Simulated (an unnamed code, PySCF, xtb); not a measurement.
Energy difference R1 → P1, each structure at its B3LYP-D3(BJ)/def2-TZVP stationary point, reached from a drawn start; harmonic modes at that level show minima.
P1, C6H6 (SMILES C#CCCC#C) (charge 0, multiplicity 1):
```xyz
12

C     -2.29738     1.03290    -0.34495
C     -1.54424     0.12902    -0.11241
C     -0.61849    -0.95270     0.18873
C      0.72939    -0.45993     0.76304
C      1.50916     0.31750    -0.18847
C      2.14188     0.94730    -0.98928
H     -2.96257     1.83285    -0.55808
H     -1.07676    -1.62857     0.91571
H     -0.43029    -1.53667    -0.71545
H      1.30914    -1.33147     1.07864
H      0.54007     0.13837     1.65756
H      2.70000     1.51131    -1.69514
```
R1, C6H6 (SMILES c1ccccc1) (charge 0, multiplicity 1, Z-matrix in Å and degrees):
```
C
H 1 1.0826
C 1 1.3905 2 120.00
H 3 1.0826 1 120.00 2 0.00
C 3 1.3905 4 120.00 1 180.00
H 5 1.0826 3 120.00 4 0.00
C 1 1.3905 2 120.00 3 -180.00
H 7 1.0826 1 120.00 2 0.00
C 7 1.3905 8 120.00 1 -180.00
H 9 1.0826 7 120.00 8 0.00
C 9 1.3905 10 120.00 7 180.00
H 11 1.0826 9 120.00 10 0.00
```

P less R. No zero-point or thermal terms. One arrangement of each flexible species, with no search for the lowest.

Correlated levels freeze the cores.

The values were computed with the unnamed code (Gaussian orbitals); PySCF for the D3/D4 terms; xtb for the GFN methods. Each number belongs to the level named beside it.

```json
[
 {"level": "GFN2-xTB", "reaction energy (kcal/mol)": "78.24"},
 {"level": "SVWN5/def2-TZVPP", "reaction energy (kcal/mol)": "99.92"},
 {"level": "PBE/def2-TZVPP", "reaction energy (kcal/mol)": "90.99"},
 {"level": "PBE-D4/def2-TZVPP", "reaction energy (kcal/mol)": "92.29"},
 {"level": "r2SCAN-D3(BJ)/def2-TZVPP", "reaction energy (kcal/mol)": "93.24"},
 {"level": "r2SCAN-D4/def2-TZVPP", "reaction energy (kcal/mol)": "93.25"},
 {"level": "B2PLYP/def2-TZVPP", "reaction energy (kcal/mol)": "85.39"},
 {"level": "SCS-MP2/cc-pVTZ", "reaction energy (kcal/mol)": "80.90"},
 {"level": "CCSD/cc-pVDZ", "reaction energy (kcal/mol)": "…"}
]
```

What belongs in the gaps?


- CCSD/cc-pVDZ, reaction energy (kcal/mol): 85.31

The unnamed code is an electronic-structure program.
